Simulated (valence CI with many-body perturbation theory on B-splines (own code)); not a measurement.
**E1 line list for Ra⁵⁶⁺**

Computed by configuration interaction combined with many-body perturbation theory (CI+MBPT): four valence electrons over a frozen Dirac-Fock core [Ar] 3d10, a basis of 11 s, 11 p, 10 d, 8 f, 5 g, 2 h functions for each j, with the one-electron correlation potential Σ1 (screened to all orders), the two-electron term Σ2, the three-electron term Σ3, Breit, model QED; selected single and double excitations, second order for the rest, scaled by the run's own slope (own B-spline code, finite nucleus).

No measured spectrum was set against this ion. As an estimate, large intervals hold to a few tenths of a per cent, small ones and those within an open d or f shell to about a per cent. Among the levels kept, up to 450 cm⁻¹ of a level comes from second order outside the variational space, and about a tenth of that is noise between levels of different J, which matters for small intervals.

Lines 201 to 250 of 586 in falling wavelength, among levels below 9397.8 × 10³ cm⁻¹, chosen from the strongest by gf and those to the six lowest levels. Wavelengths and rates use the calculated energies. Electric multipoles are in the length gauge, E1 and E2 with the static RPA response of the core. Weak lines are less certain than strong ones. Lines between different terms over intervals too small for the method are left out, as are lines whose strength nearly cancels. Where a level lies close to another of its J and parity, the split of strength between their lines is uncertain. The highest levels of a list are the least certain.

Levels are named by their leading jj configuration (3d3/2^4 stands for four electrons in 3d with j = 3/2), which in mixed levels can hold well under half, so a name can repeat and another be missing. Letters in brackets count levels of one name in rising energy.

```tsv
λ vac (Å)	Upper	Lower	A (s⁻¹)	log gf	Branch %
46.65	(4s 4p1/2 4d5/2^2) J=4 [b]	(4s 4p1/2 4p3/2 4d5/2) J=4 [c]	2.42e+11	-0.15	13.3
46.64	(4s 4p1/2 4d3/2 4d5/2) J=2 [a]	(4s 4p1/2 4p3/2 4d3/2) J=1 [a]	2.34e+11	-0.42	27.0
46.63	(4s^2 4d3/2 4d5/2) J=1	(4s^2 4p3/2 4d3/2) J=0	3.14e+11	-0.51	6.3
46.62	(4s^2 4d3/2 4d5/2) J=1	(4s^2 4p3/2 4d3/2) J=1	3.47e+11	-0.47	6.9
46.59	(4s^2 4p1/2 4f5/2) J=2	(4s^2 4p1/2 4d3/2) J=1	2.72e+11	-0.35	62.2
46.56	(4s^2 4p1/2 4d5/2) J=2	(4s^2 4p1/2 4p3/2) J=1	6.30e+11	0.01	87.8
46.56	(4s 4p1/2 4p3/2 4f7/2) J=2 [c]	(4s 4p1/2 4p3/2 4d5/2) J=2 [a]	2.78e+11	-0.34	14.7
46.56	(4s 4p1/2 4p3/2 4d5/2) J=2 [b]	(4s 4p1/2 4p3/2^2) J=3	1.56e+11	-0.60	14.9
46.54	(4s 4p1/2 4d5/2^2) J=4 [a]	(4s 4p1/2 4p3/2 4d5/2) J=3 [a]	5.01e+11	0.17	24.4
46.52	(4s 4p1/2 4d3/2 4d5/2) J=3 [d]	(4s 4p1/2 4p3/2 4d3/2) J=2 [c]	8.70e+10	-0.70	2.5
46.48	(4s^2 4p3/2 4d5/2) J=1	(4s^2 4p3/2^2) J=0	7.36e+11	-0.15	81.9
46.45	(4s 4p1/2 4p3/2 4d5/2) J=3 [d]	(4s 4p1/2 4p3/2^2) J=2 [b]	9.82e+11	0.35	35.0
46.41	(4s 4p1/2 4d3/2 4d5/2) J=2 [d]	(4s 4p1/2 4p3/2 4d3/2) J=1 [c]	1.26e+11	-0.69	3.3
46.40	(4s 4p1/2 4p3/2 4d5/2) J=2 [c]	(4s 4p1/2 4p3/2^2) J=1 [a]	4.06e+11	-0.18	16.4
46.39	(4p1/2^2 4p3/2 4d5/2) J=3	(4p1/2^2 4p3/2^2) J=2	9.85e+11	0.35	46.5
46.36	(4s 4p1/2 4d5/2^2) J=3 [a]	(4s 4p1/2 4p3/2 4d5/2) J=2 [b]	9.60e+10	-0.66	5.6
46.31	(4s 4p1/2 4p3/2 4d5/2) J=2 [d]	(4s 4p1/2 4p3/2^2) J=1 [b]	8.35e+11	0.13	23.9
46.29	(4s 4p1/2 4p3/2 4d5/2) J=1 [b]	(4s 4p1/2 4p3/2^2) J=0	4.27e+11	-0.39	29.1
46.26	(4s 4p1/2 4d5/2^2) J=3 [a]	(4s 4p1/2 4p3/2 4d5/2) J=4 [b]	7.77e+10	-0.76	4.5
46.23	(4s 4p1/2 4d3/2 4d5/2) J=1 [a]	(4s 4p1/2 4p3/2 4d3/2) J=1 [a]	3.61e+11	-0.46	41.5
46.21	(4s 4p1/2 4p3/2 4f5/2) J=1 [d]	(4s 4p1/2 4p3/2 4d3/2) J=0 [b]	3.07e+11	-0.53	12.7
46.18	(4s 4p1/2 4d3/2 4d5/2) J=1 [a]	(4s 4p1/2 4p3/2 4d3/2) J=0 [a]	3.16e+11	-0.52	36.3
46.16	(4s 4p1/2 4p3/2 4d5/2) J=3 [a]	(4s 4p1/2 4p3/2^2) J=2 [a]	5.27e+11	0.07	57.5
46.14	(4s 4p1/2 4p3/2 4f5/2) J=2 [d]	(4s 4p1/2 4p3/2 4d3/2) J=1 [d]	2.97e+11	-0.32	11.6
46.06	(4s 4p1/2 4p3/2 4f7/2) J=4 [a]	(4s 4p1/2 4p3/2 4d3/2) J=3 [b]	1.80e+11	-0.29	19.5
46.02	(4s 4p3/2^2 4d5/2) J=2 [a]	(4s 4p3/2^3) J=2	7.51e+11	0.08	35.8
45.99	(4s 4p1/2 4p3/2 4d5/2) J=2 [d]	(4s 4p1/2 4p3/2^2) J=2 [b]	1.62e+11	-0.59	4.6
45.89	(4s 4p1/2 4d3/2 4d5/2) J=2 [d]	(4s 4p1/2 4p3/2 4d3/2) J=1 [b]	1.71e+11	-0.57	4.5
45.81	(4s 4p1/2 4p3/2 4f7/2) J=3 [c]	(4s 4p1/2 4p3/2 4d3/2) J=2 [d]	3.06e+11	-0.17	11.2
45.78	(4s 4p1/2 4d5/2^2) J=3 [b]	(4s 4p1/2 4p3/2 4d5/2) J=3 [c]	1.48e+11	-0.49	6.6
45.75	(4s 4p1/2 4d5/2^2) J=3 [a]	(4s 4p1/2 4p3/2 4d5/2) J=3 [b]	2.06e+11	-0.35	11.9
45.71	(4s 4p1/2 4p3/2 4f5/2) J=3 [b]	(4s 4p1/2 4p3/2 4d3/2) J=2 [c]	3.12e+11	-0.16	18.0
45.67	(4s 4p1/2 4p3/2 4d5/2) J=2 [d]	(4s 4p1/2 4p3/2^2) J=1 [a]	3.12e+11	-0.31	8.9
45.66	(4s 4p1/2 4d5/2^2) J=0	(4s 4p1/2 4p3/2 4d5/2) J=1 [a]	5.20e+11	-0.79	39.8
45.63	(4s^2 4p3/2 4f5/2) J=3	(4s^2 4p3/2 4d3/2) J=2	6.71e+11	0.17	35.8
45.58	(4s 4p1/2 4d5/2^2) J=2 [b]	(4s 4p1/2 4p3/2 4d5/2) J=2 [b]	2.80e+11	-0.36	18.5
45.50	(4s 4p1/2 4p3/2 4f5/2) J=1 [c]	(4s 4p1/2 4p3/2 4d3/2) J=2 [c]	2.00e+11	-0.73	11.7
45.49	(4s 4p1/2 4p3/2 4f7/2) J=3 [a]	(4s 4p1/2 4p3/2 4d3/2) J=2 [c]	8.74e+10	-0.72	5.5
45.45	(4s^2 4p3/2 4f5/2) J=2	(4s^2 4p3/2 4d3/2) J=1	4.85e+11	-0.12	38.9
45.42	(4s 4p1/2 4p3/2 4f5/2) J=3 [b]	(4s 4p1/2 4p3/2 4d3/2) J=3 [b]	6.96e+10	-0.82	4.0
45.27	(4s 4p3/2^2 4d5/2) J=2 [c]	(4s 4p3/2^3) J=1	1.68e+12	0.41	30.6
45.27	(4s 4p1/2 4p3/2 4d5/2) J=4 [c]	(4s 4p1/2 4p3/2^2) J=3	6.49e+11	0.25	32.5
45.21	(4s 4p1/2 4p3/2 4d5/2) J=3 [b]	(4s 4p1/2 4p3/2^2) J=2 [a]	3.73e+11	-0.10	29.9
45.20	(4s^2 4p3/2 4d5/2) J=3	(4s^2 4p3/2^2) J=2	1.40e+12	0.48	98.6
45.18	(4s^2 4p3/2 4f5/2) J=1	(4s^2 4p3/2 4d3/2) J=0	2.08e+11	-0.72	42.3
45.15	(4s 4p1/2 4p3/2 4f5/2) J=2 [b]	(4s 4p1/2 4p3/2 4d3/2) J=2 [c]	2.94e+11	-0.35	11.1
45.12	(4s 4p1/2^2 4d5/2) J=2	(4s 4p1/2^2 4p3/2) J=2	9.77e+10	-0.83	16.1
45.00	(4s^2 4d5/2^2) J=2	(4s^2 4p3/2 4d5/2) J=2	4.13e+11	-0.20	17.0
44.99	(4s 4p3/2^2 4d5/2) J=2 [b]	(4s 4p3/2^3) J=2	6.43e+11	-0.01	22.0
44.99	(4s 4p1/2 4p3/2 4f5/2) J=2 [b]	(4s 4p1/2 4p3/2 4d3/2) J=1 [b]	1.42e+11	-0.67	5.4
```

**Question.** How does gf follow from A for the line at 46.65 Å?

**Answer.** gf = 1.4992 × (2J+1)_upper × A / σ², with σ = 2143562 cm⁻¹ and 2J+1 = 9: gf = 0.711.

Time and hardware: the calculation behind this took 2.5 min on one thread of Arm Neoverse V1. The host was shared with other jobs, which can slow a run.
